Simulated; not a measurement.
Gas-phase electronic energies from the program, PBE0-D4/def2-TZVP geometries. CCSD(T)/CBS is the MP2 limit (def2-TZVPP, def2-QZVPP) plus CCSD(T) − MP2 in def2-TZVPP, frozen cores. This one scheme is used for every species. Functionals use def2-TZVPP. For Br outer-core shells are correlated without core-valence functions, which leaves a few kJ/mol of doubt a bond. Scalar relativity is left out up to krypton. One conformer a species, not always the lowest.

`NC[SiH](O)Br` + H₂ → `NC[SiH2]O` + HBr  (hydrogenolysis of the Si–Br bond)

Task: Is it downhill or uphill in electronic energy at CCSD(T)/CBS, and by how much? (An estimate is asked.)

Result: Computed: Uphill: ΔE = +21.8 kcal/mol.

Task: What do these levels give: r2SCAN-D4, PBE, PBE0, HF/def2-TZVPP, CCSD(T)/def2-TZVPP, HF/CBS(def2)? (Best estimate.)

Result: The calculation gave: r2SCAN-D4 23.0, PBE 20.8, PBE0 20.4, HF/def2-TZVPP 17.3, CCSD(T)/def2-TZVPP 20.0, HF/CBS(def2) 17.1 kcal/mol.

Largest T1 diagnostic among the species: 0.010.

In def2-TZVPP, CCSD(T) changes the Hartree–Fock value by +2.7 kcal/mol (the triples alone add +1.0 kcal/mol) and MP2 changes it by +5.3 kcal/mol. The D4 term adds +2.6 kcal/mol with B3LYP and +1.4 kcal/mol with PBE0; it sums over pairs of atoms, weighted by their polarisabilities, and B3LYP, whose exchange is more repulsive, gets the larger term.

B3LYP here is the variant with VWN-RPA as its local correlation; programs differ in this.

Wall times of runs on species here (2 to 11 atoms): PBE0-D4/def2-TZVPP single point (4 runs), 0.05 to 6.5 s each on 2 threads; MP2/def2-QZVPP single point (2 runs), 4.2 to 25 s each on 2 threads, plus one NVIDIA H100 GPU for one of the runs. They ran on AMD EPYC 7R13 or Arm Neoverse V2 (where recorded). Some hosts and some GPUs were shared, so the times are rough. The program was a development build.
